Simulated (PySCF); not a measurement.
## Electron correlation in Ti²⁺ (titanium, charge +2)

[Ar] 3d2, high-spin 3F determinant. All numbers are calculated (PySCF 2.14, the non-relativistic Hamiltonian (point nucleus), in dyall-av2z). Frozen: [Ar]; 2 electrons correlated; the 25 highest virtual orbitals of each spin left out.

With two correlated electrons CCSD is exact within the correlated space (frozen core and kept virtual orbitals).

| level | correlation energy (mhartree) |
| --- | --- |
| CCSD | -5.27 |

Diagnostics: T1 = 0.0021, D1 = 0.0029, largest double amplitude 0.019.

Cost of the coupled-cluster step: roughly 10 core-seconds, for 2 correlated electrons.

Iterations:

```
CC2 = 0
CCSD nocc = (np.int64(2), np.int64(0)), nmo = (67, 67)
frozen orbitals [[0, 1, 2, 3, 4, 5, 6, 7, 8, 76, 77, 78, 79, 80, 81, 82, 83, 84, 85, 86, 87, 88, 89, 90, 91, 92, 93, 94, 95, 96, 97, 98, 99, 100], [0, 1, 2, 3, 4, 5, 6, 7, 8, 76, 77, 78, 79, 80, 81, 82, 83, 84, 85, 86, 87, 88, 89, 90, 91, 92, 93, 94, 95, 96, 97, 98, 99, 100]]
max_cycle = 100
direct = 0
conv_tol = 1e-08
conv_tol_normt = 1e-06
diis_space = 8
diis_start_cycle = 0
Init t2, MP2 energy = -0.00405565432633704
Init E_corr(UCCSD) = -0.00405565432684397
cycle = 1  E_corr(UCCSD) = -0.00496112014209748  dE = -0.000905465815  norm(t1,t2) = 0.00820535
cycle = 2  E_corr(UCCSD) = -0.00518368070162999  dE = -0.00022256056  norm(t1,t2) = 0.00253683
cycle = 3  E_corr(UCCSD) = -0.00527182433287684  dE = -8.81436312e-05  norm(t1,t2) = 0.000876264
cycle = 4  E_corr(UCCSD) = -0.00526728695437653  dE = 4.5373785e-06  norm(t1,t2) = 8.02921e-05
cycle = 5  E_corr(UCCSD) = -0.00526732550782937  dE = -3.85534528e-08  norm(t1,t2) = 3.34286e-06
cycle = 6  E_corr(UCCSD) = -0.00526732375444161  dE = 1.75338777e-09  norm(t1,t2) = 2.13873e-07
UCCSD converged
E(UCCSD) = -847.7331158605618  E_corr = -0.005267323754441607
```
